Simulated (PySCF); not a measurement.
Al(Cl)3(OH2) (AlCl₃H₂O), SMILES O.[Cl][Al]([Cl])[Cl] (of its parts, which are bonded in the computed structure), neutral, multiplicity 1.

Coordinates come from a B3LYP-D3(BJ)/def2-SVP optimisation. The structure was generated by enumeration; whether it is a known compound was not checked.

Two levels are set side by side: PBE/def2-TZVP (PySCF) and r2SCAN/def2-TZVP (PySCF). Same geometry, gas phase. Differences are taken from unrounded values.

```
quantity                     r2SCAN    PBE  PBE minus r2SCAN
---------------------------  ------  -----  ----------------
orbital gap (eV)               6.60   5.58             -1.02
highest occupied level (eV)   -7.70  -7.33              0.37
lowest empty level (eV)       -1.10  -1.74             -0.64
dipole moment (D)              5.05   4.91             -0.14
mean polarisability (bohr³)    63.1   65.9               2.7
```

Rough cost on one machine, each run with all the roots and properties that it gave: r2SCAN against PBE about 3 times.
